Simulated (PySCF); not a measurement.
**Dipole moment and polarisability of `CC(C)(C)[O][GaH2]`**

Compound: C₄H₁₁GaO.
Structure used (PBE0-D3(BJ)/def2-SVP), in Å, numbered top down from 1:
```xyz
17
C4H11GaO angstrom
C     -1.0146    0.3879   -1.1696
C     -0.3166    0.0659    0.1506
C     -1.2655    0.3087    1.3232
C      0.1584   -1.3841    0.1535
O      0.7534    0.9794    0.2861
Ga     2.5153    0.8025    0.4874
H     -1.9014   -0.2462   -1.3224
H     -0.3244    0.2299   -2.0124
H     -1.3286    1.4418   -1.1789
H     -2.1599   -0.3296    1.2569
H     -0.7556    0.0948    2.2752
H     -1.5833    1.3614    1.3358
H     -0.6925   -2.0737    0.0474
H      0.8535   -1.5753   -0.6795
H      0.6762   -1.6298    1.0942
H      3.2093    2.1952    0.5842
H      3.1677   -0.6178    0.5511
```

Level: CAM-B3LYP/def2-SVPD (PySCF), static field, nuclei fixed, core orbitals frozen in the response. The polarisability tensor in these axes (au):

```
x   93.64  3.00  2.38
y    3.00 81.67  0.44
z    2.38  0.44 73.66
```

Diagonalise the tensor; give its mean and Δα, where Δα² is half the sum of the squared differences of the eigenvalues.

Principal values 73.38, 80.96 and 94.63 au; mean 82.99 au = 12.30 Å³ = 13.68 × 10⁻⁴⁰ C²·m²/J; Δα = 18.65 au (22 % of the mean).

What is the dipole moment, and where does it point?

(0.18, -1.12, 0.00) D, 1.13 D in size, pointing from the negative to the positive side. Measured along this direction, the outermost atoms are H16, H9 and H12 at the negative end and H13 at the positive end.

How large is μ²/3kT at 400 K beside α?

In Gaussian units μ²/3kT = 7.71 Å³ against 12.30 Å³, a ratio of 0.63; the Debye molar polarisation (4π/3)N_A(α + μ²/3kT) is 50.5 cm³/mol, leaving out the vibrational part.

Find the Langevin capture rate constant for O2+ (31.990 u) meeting this molecule (144.007 u), k = 2.342 × 10⁻⁹ cm³/s × √(α in Å³ / reduced mass in u).

The reduced mass is 26.18 u, so k = 1.61 × 10⁻⁹ cm³/s. The formula leaves out the permanent dipole, which adds to the capture rate.

What depolarisation ratio follows for Rayleigh scattering of linearly polarised light, taking the static tensor?

ρ = 3Δα²/(45ᾱ² + 4Δα²) = 1044.0/(309912 + 1392.0) = 0.00335.

In TDDFT the mean static polarisability is Σ f/ω² over all singlet excitations (ω in hartree). How much of it do the 10 lowest give? Their energies (eV) and oscillator strengths: 5.36, 0.0002; 6.03, 0.0954; 6.33, 0.0022; 7.22, 0.0412; 7.29, 0.0956; 7.63, 0.0365; 7.73, 0.0202; 8.17, 0.0104; 8.20, 0.0101; 8.39, 0.0206.

They add up to 5.06 au, 6.1 % of the 82.99 au; the largest single term is 1.94 au, from the state at 6.03 eV. Terms in order: 0.00, 1.94, 0.04, 0.59, 1.33, 0.46, 0.25, 0.12, 0.11, 0.22 au. Higher excitations give the rest. The strengths listed sum to 0.332.

Isolated species at its PBE0-D3(BJ)/def2-SVP geometry (one conformer only). The calculation is non-relativistic, for gallium too.

These values come from a run that also computed excited states and ΔSCF ions. The run took 6.5 min on an Arm Neoverse V1 with one thread (shared host).
